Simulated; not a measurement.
Task: The mean radii <r> (bohr) of the occupied orbitals of an atom or ion are listed with their occupations. Calculated with a radial shooting solver on a logarithmic mesh with Libxc functionals: scalar-relativistic Kohn-Sham, r2SCAN, spin-unpolarised, spherical densities, finite nucleus; meta-GGA in the generalised Kohn-Sham scheme; Fermi nuclear charge, rms radius of each element as measured or else 0.836 A^(1/3) + 0.57 fm.

orbital  occ.       <r>
1s          2  0.008965
2s          2   0.03773
2p          6   0.03920
3s          2   0.09918
3p          6    0.1105
3d         10    0.1026
4s          2    0.2115
4p          6    0.2413
4d         10    0.2498
4f         14    0.2361
5s          2    0.4155
5p          6    0.4857
5d         10    0.5439
6s          2    0.8243
5f         14    0.6251
6p          6     1.027
6d         10     1.342
7s          2     1.841
7p          3     2.626
7d          2     5.980

Name the element and its charge.

Result: Z = 117, tennessine, charge 0: Ts in [Rn] 5f14 6d10 7s2 7p3 7d2. The 1s radius gives Z: for a bare nucleus <r> = (2 gamma + 1)/(2Z) with gamma = sqrt(1 - (Z/c)^2), 0.008723 bohr for Z = 117, and screening makes it slightly larger (0.008965 here). The occupations add up to 117, and the charge is Z minus that.

The calculation behind this took 0.17 s of wall time on one thread (processor not recorded).
